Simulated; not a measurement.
In I, 49 electrons, occupied as [Kr] 4d8 5s1.5 5p3.5 (fractional occupations, a model configuration).

Calculated with a radial shooting solver on a logarithmic mesh with Libxc functionals: scalar-relativistic Kohn-Sham, SCAN, spin-polarised, spherical densities, finite nucleus; open shells are filled with parallel spins first (spin-orbit coupling, left out, can overturn this in heavy ions); meta-GGA in the generalised Kohn-Sham scheme; Fermi nuclear charge, rms radius 4.6156 fm.

Energy parts (eV):
part                       energy
total                 -160034.017
kinetic                166809.300
electron-nucleus      -386299.408
Hartree                 63804.598
exchange-correlation    -4348.507

Orbitals (lengths in bohr, moments of r in powers of bohr; r(90%) holds 90 % of the orbital's charge):
orbital  occ.  eigenvalue (eV)     <r^2>  r(90%)   <1/r>
1s up       1        -27820.85  0.001195  0.0534   51.85
1s down     1        -27820.74  0.001195  0.0534   51.85
2s up       1        -4195.690   0.01945   0.198   11.83
2s down     1        -4195.112   0.01945   0.198   11.83
2p up       3        -3763.816   0.01537   0.183   11.38
2p down     3        -3763.293   0.01537   0.183   11.38
3s up       1        -815.3709    0.1383   0.511   4.197
3s down     1        -815.0716    0.1382   0.511   4.196
3p up       3        -672.7476    0.1394   0.521   3.990
3p down     3        -672.3595    0.1394   0.521   3.989
3d up       5        -452.4201    0.1249   0.511   3.754
3d down     5        -451.7873    0.1249   0.511   3.754
4s up       1        -138.1746    0.8006    1.21   1.640
4s down     1        -135.5316    0.8005    1.22   1.640
4p up       3         -94.9407    0.9417    1.33   1.494
4p down     3         -92.2936    0.9401    1.33   1.494
4d up       5         -31.8384     1.456    1.71   1.199
4d down     3         -29.1052     1.443    1.70   1.203
5s up       1         -14.0845     6.109    3.41  0.5567
5s down   0.5         -10.7254     6.488    3.54  0.5439
5p up       3          -6.0952     9.521    4.31  0.4441
5p down   0.5          -3.4703     11.69    4.87  0.4080

The highest occupied level is 5p down at -3.470 eV. The spin density at the nucleus is 20.94 e/bohr^3 (1s -0.19, 2s -0.91, 3s 1.26, 4s -0.27, 5s 21.04). Summed over all electrons, <r^2> = 65.11 bohr^2, which gives a Langevin (diamagnetic) susceptibility term of -51.6 x 10^-6 cm^3/mol. The density falls to 0.001 e/bohr^3 at r = 4.78 bohr. Spin moment in Bohr magnetons: 5. The electron density at the nucleus is 1.795e+05 e/bohr^3 (large components only).

The calculation behind this took 0.26 s of wall time on one thread (processor not recorded).
